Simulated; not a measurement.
The structure below was handed to an optimiser as a first guess. Al4Si, start arrangement: planar ring, atoms in the order Al-Si-Al-Al-Al.

```xyz
5

Al     2.1124     0.0000     0.0000
Si     0.6528     2.0090     0.0000
Al    -1.7089     1.2416     0.0000
Al    -1.7089    -1.2416     0.0000
Al     0.6528    -2.0090     0.0000
```
Charge 0, spin multiplicity 1.

Question: What does the optimisation end at, by PBE0-D3(BJ)/def2-TZVP, restricted?

Answer: After 10 energy evaluations the energy has fallen by 61.8 kcal/mol and the atoms rearrange to a network that is planar, 7 bonds (2 Al with 2 neighbours, 2 Al with 3 neighbours, 1 Si with 4 neighbours), SMILES [Al]1[Al]2[Al]3[Al][Si]123. Against the start: Newly counted as bonds: Si2–Al4 (4.02 → 2.56 Å), Si2–Al5 (4.02 → 2.56 Å). The end point (C2v): not proven a minimum (small imaginary modes left: 28i cm⁻¹).

Final geometry:
Bond lengths (Å): Al1–Si2 2.411, Al1–Al5 2.621, Si2–Al3 2.411, Si2–Al4 2.562, Si2–Al5 2.562, Al3–Al4 2.621, Al4–Al5 2.505; angles (°): Si2–Al1–Al5 61.1, Al1–Si2–Al3 174.4, Al1–Si2–Al4 122.0, Al1–Si2–Al5 63.5, Al3–Si2–Al4 63.5, Al3–Si2–Al5 122.0, Al4–Si2–Al5 58.5, Si2–Al3–Al4 61.1, Si2–Al4–Al3 55.4, Si2–Al4–Al5 60.7, Al3–Al4–Al5 116.2, Al1–Al5–Si2 55.4, Al1–Al5–Al4 116.2, Si2–Al5–Al4 60.7.

The multiplicity was held at 1; other spin states were not compared, and one may lie lower. Bonds are judged by distance (1.2 times the sum of covalent radii, 1.32 for bridging hydrogen, 1.5 where pieces are held stiffly; atoms across a flat four-ring of two O, N, S or halogen bridges, and doubly bridged s-block atoms, are not joined).
